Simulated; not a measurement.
# Reading a saddle point

A first-order saddle point of CH$_{10}$F$_{2}$O$_{2}$Si$_{2}$, singlet, PBE0-D4/def2-TZVP, with one imaginary mode of 964i cm⁻¹:

```tsv
atom	x (Å)	y (Å)	z (Å)
Si1	-0.4291	0.5842	0.0554
Si2	1.5842	-0.3854	-1.2104
F3	-1.9487	0.2826	-0.4369
F4	-0.0752	1.6700	-1.1357
C5	-0.3026	1.7921	1.4696
H6	-0.7835	-1.9327	0.1070
O7	-0.3229	-0.8816	1.0619
H8	-0.0869	-1.2976	-1.1267
O9	-0.8250	-2.2131	-0.8929
H10	2.2330	-1.7187	-1.0344
H11	2.3060	0.5345	-0.2805
H12	1.7775	0.0845	-2.6030
H13	-0.8772	1.4834	2.3470
H14	-0.6464	2.7782	1.1553
H15	0.7423	1.8902	1.7778
H16	-0.6545	-0.7558	1.9551
H17	-1.6911	-1.9152	-1.2084
```

Program: an electronic-structure code. Basis: def2-TZVPP and def2-QZVPP. Cores are frozen in the correlated methods. Extrapolation: Hartree–Fock as exp(−7.88 √X), correlation as X^−2.97.

**Question.** Which contacts change along the imaginary mode, and what lies on either side? (A judgement: the text doesn't fix the answer.)

**Answer.** Computed: The step is CH₆F₂Si₂ ([CH3][Si]([F])([F])[SiH3]) + H₂O + H₂O → CH₄F₂OSi ([CH3][Si]([OH])([F])[F]) + SiH₄ + H₂O, with the molecules in contact on both sides. Shortening one way: Si1–O7, Si2–H8, H6–O9; lengthening the same way: Si1–Si2, H6–O7, H8–O9.
| pair | one side (Å) | saddle (Å) | other side (Å) |
| --- | --- | --- | --- |
| Si1–O7 | 2.99 | 1.78 | 1.63 |
| Si2–H8 | 4.43 | 1.91 | 1.48 |
| H6–O9 | 1.82 | 1.04 | 0.96 |
| Si1–Si2 | 2.34 | 2.57 | 5.32 |
| H6–O7 | 0.98 | 1.49 | 2.06 |
| H8–O9 | 0.96 | 1.20 | 2.99 |

**Question.** Which side is lower, and how far does the saddle lie above each? (To be estimated.)

**Answer.** Computed: The side with Si1–O7, Si2–H8, H6–O9 short is lower by 105.8 kJ/mol; the saddle lies 304.1 kJ/mol above it and 198.2 kJ/mol above the other (CCSD(T) at an estimated basis limit (MP2 extrapolated from triple and quadruple zeta, plus CCSD(T) − MP2 in triple zeta); electronic energies).

No T1 diagnostic of these runs exceeds 0.013.

Labels in which every atom is bracketed show which atoms are joined, not bond orders.

For scale, one of the runs: CCSD(T)/def2-TZVPP, 379 basis functions, launched by `dft run in.yaml --threads 4 --pin off --events-out ev --progress --plain --max-ram 46080MiB --backend cuda --devices 0, --max-vram 37GiB`. Time: 17 s of wall clock on 4 CPU threads of an AMD EPYC 7R13 and a share of one NVIDIA H100; the host was shared. Peak host memory: 0.91 GiB.
